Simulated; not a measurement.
Results of a calculation; reference values are marked as such.
The radon ion Rn5+, 81 electrons, occupied as [Hg] 6p1. Level of theory: Dirac Kohn-Sham, LDA (Slater exchange, Perdew-Wang correlation), spin-unpolarised, spherical densities, finite nucleus; open shells fill j = l - 1/2 first; Fermi nuclear charge, rms radius 5.6915 fm (a radial shooting solver on a logarithmic mesh with Libxc functionals).

Normalised radial functions P(r) = r R(r) (large component), r in bohr:

```
   r/bohr * 5s1/2, o 5p3/2 (the largest magnitude, 1.38, reaches the edge; | marks zero, & curves that meet)
 0.001215                             o  *
 0.001414                             o  *
 0.001633                             o  *
 0.001901                             o  *
 0.002196                             o   *
 0.002556                             o   *
 0.002952                             o   *
 0.003436                             o   *
 0.003969                             |o   *
  0.00462                             |o   *
 0.005336                             |o   *
 0.006212                             |o   *
 0.007174                             |o   *
 0.008351                             | o  *
 0.009645                             | o *
  0.01123                             |  &
  0.01297                             |  &
  0.01498                             |*  o
  0.01743                             *    o
  0.02013                           * |    o
  0.02344                          *  |     o
  0.02707                        *    |      o
  0.03151                      *      |      o
  0.03639                      *      |      o
  0.04237                     *       |     o
  0.04893                      *      |    o
  0.05696                        *    |  o
  0.06579                           * |o
  0.07659                          o  | *
  0.08845                       o     |     *
    0.103                     o       |        *
   0.1189                   o         |          *
   0.1384                    o        |         *
   0.1599                       o     |     *
   0.1861                            &|
    0.215                     *       |   o
   0.2502               *             |         o
    0.289             *               |            o
   0.3338                *            |            o
   0.3885                        *    |        o
   0.4487                             | o  *
   0.5224                     o       |               *
   0.6033             o               |                       *
   0.7023       o                     |                          *
   0.8111    o                        |                         *
   0.9443      o                      |                    *
    1.091          o                  |              *
     1.27               o             |        *
    1.466                    o        |    *
    1.707                        o    | *
    1.971                           o |*
    2.295                            o*
     2.65                             &
    3.085                             &
    3.563                             &
    4.148                             &
    4.791                             &
    5.577                             &
    6.441                             &
```

5s1/2: eigenvalue -256.99 eV, 4 radial nodes at r = 0.0173, 0.0705, 0.183, 0.418 bohr, <r> = 0.768 bohr, 90 % of the charge inside 1.09 bohr. 5p3/2: eigenvalue -174.95 eV, 3 radial nodes at r = 0.0679, 0.193, 0.463 bohr, <r> = 0.893 bohr, 90 % of the charge inside 1.28 bohr.

Run time: the calculation behind this took 0.16 s of wall time on one thread (processor not recorded).
